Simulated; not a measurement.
Isoelectronic series with 36 electrons, all held in the configuration [Kr], which need not be the ground one along the series. Calculated with a radial shooting solver on a logarithmic mesh with Libxc functionals: Dirac Kohn-Sham, PBE, spin-unpolarised, spherical densities, finite nucleus; Fermi nuclear charge, rms radius of each element as measured or else 0.836 A^(1/3) + 0.57 fm. Total energies (hartree) and orbital eigenvalues (eV):

Kr: E (hartree) -2790.45584; 4p3/2 -9.0413; 4p1/2 -9.6775; 4s1/2 -23.0402; 3d5/2 -80.8365
Ru8+: E (hartree) -4515.30961; 4p3/2 -167.8768; 4p1/2 -171.9972; 4s1/2 -201.6192; 3d5/2 -407.0029
Te16+: E (hartree) -6702.05223; 4p3/2 -447.4440; 4p1/2 -460.0282; 4s1/2 -506.3548; 3d5/2 -939.4568
Nd24+: E (hartree) -9371.2013; 4p3/2 -841.2663; 4p1/2 -870.6664; 4s1/2 -934.5054; 3d5/2 -1667.980
Er32+: E (hartree) -12551.3578; 4p3/2 -1349.069; 4p1/2 -1408.358; 4s1/2 -1490.810; 3d5/2 -2590.210
Os40+: E (hartree) -16281.0342; 4p3/2 -1972.003; 4p1/2 -2080.816; 4s1/2 -2183.287; 3d5/2 -3705.335
Po48+: E (hartree) -20611.8845; 4p3/2 -2711.941; 4p1/2 -2899.114; 4s1/2 -3023.299; 3d5/2 -5013.093
U56+: E (hartree) -25613.9709; 4p3/2 -3571.274; 4p1/2 -3878.796; 4s1/2 -4026.490; 3d5/2 -6513.427
Fm64+: E (hartree) -31388.3774; 4p3/2 -4552.809; 4p1/2 -5042.121; 4s1/2 -5215.070; 3d5/2 -8206.227
Hs72+: E (hartree) -38079.2781; 4p3/2 -5659.727; 4p1/2 -6422.160; 4s1/2 -6620.261; 3d5/2 -10091.20
Lv80+: E (hartree) -45904.5561; 4p3/2 -6895.495; 4p1/2 -8070.738; 4s1/2 -8287.184; 3d5/2 -12167.61

Run times: 11 timed runs behind this needed 0.08 to 0.1 s of wall time each (median 0.09 s), on one thread (processor not recorded).
